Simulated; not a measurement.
`BS[SiH2]BC` and `CB[SiH2]CC` differ in one atom or group.

PBE0-D4/def2-TZVP geometries, multiplicity 1. Each molecule was computed in one conformer, which needn't be the lowest.

```tsv
property	`BS[SiH2]BC`
HOMO–LUMO gap (ωB97M-V/def2-TZVPP) / eV	9.53
HOMO energy (PBE0/def2-TZVPP) / eV	-7.58
HOMO energy (ωB97M-V/def2-TZVPP) / eV	-9.66
size of the dipole moment (ωB97M-V/def2-TZVPP) / D	1.97
size of the dipole moment (PBE/def2-TZVPP) / D	1.84
LUMO energy (PBE/def2-TZVPP) / eV	-3.01
```

Question: What does the change do to each property? (An estimate is asked.)

Answer: The calculation gave: 
```tsv
property	`CB[SiH2]CC`	shift
HOMO–LUMO gap (ωB97M-V/def2-TZVPP) / eV	9.97	0.44
HOMO energy (PBE0/def2-TZVPP) / eV	-7.54	0.04
HOMO energy (ωB97M-V/def2-TZVPP) / eV	-9.71	-0.05
size of the dipole moment (ωB97M-V/def2-TZVPP) / D	1.30	-0.67
size of the dipole moment (PBE/def2-TZVPP) / D	1.35	-0.49
LUMO energy (PBE/def2-TZVPP) / eV	-2.66	0.35
```

Dipoles are sizes alone; their direction can turn.

Positive LUMOs are unbound, so they and the gaps depend on the basis.

Wall-clock times of runs on species here (13 to 16 atoms): PBE0-D4/def2-TZVPP single point (2 runs), 3.2 to 6.5 s each; PBE0-D4/def2-TZVP relaxation (2 runs), 28 s to 2 min each. They ran on 4 threads of Arm Neoverse N1 or Intel Xeon Platinum 8375C. The hosts were shared, and the program was a development build.
